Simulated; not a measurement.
The nobelium ion No15+, configuration [Hg] 5f7 (the NIST ground configuration). Method: scalar-relativistic Kohn-Sham, LB94 model potential, spin-polarised, spherical densities, finite nucleus; open shells are filled with parallel spins first (spin-orbit coupling, left out, can overturn this in heavy ions); Fermi nuclear charge, rms radius 5.9 fm (estimated from 0.836 A^(1/3) + 0.57 fm); computed with a radial shooting solver on a logarithmic mesh with Libxc functionals.

Normalised radial functions P(r) = r R(r), r in bohr:

```
   r/bohr * 5p up, o 5p down, + 6s up (the largest magnitude, 1.39, reaches the edge; | marks zero, & curves that meet)
 0.001308                             &  +
 0.001983                             *o +
  0.00303                             |&  +
 0.004593                             | & +
 0.006963                             |  &
  0.01056                             |+   &
  0.01613                           + |       &
  0.02445                        +    |        &
  0.03706                        +    |      &
  0.05664                           & |+
  0.08585                 &           |      +
   0.1301                       &     | +
   0.1973                   +         |             *o
   0.3015                             +         &
    0.457       &                     |             +
   0.6927  &                   +      |
    1.059     +               &       |
    1.605                   +        &|
    2.432                            +&
```

5p up: eigenvalue -605.32 eV, 3 radial nodes at r = 0.0518, 0.148, 0.345 bohr, <r> = 0.613 bohr, 90 % of the charge inside 0.867 bohr. 5p down: eigenvalue -603.75 eV, 3 radial nodes at r = 0.0518, 0.148, 0.345 bohr, <r> = 0.611 bohr, 90 % of the charge inside 0.865 bohr. 6s up: eigenvalue -336.64 eV, 5 radial nodes at r = 0.0126, 0.0532, 0.137, 0.299, 0.626 bohr, <r> = 1.05 bohr, 90 % of the charge inside 1.45 bohr.

Time and hardware: the calculation behind this took 0.31 s (wall time) on one thread (processor not recorded).
